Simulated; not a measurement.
Program: an electronic-structure code. Geometries: PBE0-D4/def2-TZVP. ΔE: electronic, gas phase. CBS: MP2 limit from def2 TZ/QZ plus the TZ coupled-cluster correction, frozen cores. DFT in def2-TZVPP. def2 core potentials past Kr. For Sn outer-core shells are correlated without core-valence functions, which leaves a few kJ/mol of doubt a bond. One conformer a species, not always the lowest.

`[CH3][SnH]([AlH2])[SiH3]` + `N=C=CO` → `N=C=C[O][AlH2]` + `[CH3][SnH2][SiH3]`  (cleavage of the Al–Sn bond)

Question: Is it downhill or uphill in electronic energy at CCSD(T)/CBS, and by how much? (An estimate is asked.)

Answer: Computed: Downhill: ΔE = -97.0 kJ/mol.

Question: What do these levels give: r2SCANh-D4, revPBE, BLYP, HF/def2-TZVPP, CCSD(T)/def2-TZVPP, MP2/def2-QZVPP? (An estimate is asked.)

Answer: Computed: r2SCANh-D4 -99.1, revPBE -82.6, BLYP -102.5, HF/def2-TZVPP -114.4, CCSD(T)/def2-TZVPP -101.7, MP2/def2-QZVPP -101.7 kJ/mol.

Largest T1 diagnostic among the species: 0.015.

From BLYP to BHLYP (50 % exact exchange), in def2-TZVPP and without D4, ΔE moves by −7.3 kJ/mol. At CCSD(T), def2-SVP lies −9.0 kJ/mol from the extrapolated value and def2-TZVPP −4.7 kJ/mol. Leaving LDA and LC-ωPBE aside and taking each functional with its dispersion term where it has one, the values, not all of them listed here, spread over 29.3 kJ/mol, from B97M-V to PBE-D4. LDA lies −6.2 kJ/mol from PBE without D4.

Wall times of runs on species here (7 to 13 atoms): PBE-D4/def2-TZVPP single point (4 runs), 2.2 to 2.8 s each; PBE0-D4/def2-TZVP vibrational analysis (4 runs), 94 s to 3.9 min each. They ran on 2 to 4 threads of various Arm Neoverse and Intel Xeon processors (where recorded). Some hosts were shared, so the times are rough. The program was a development build.
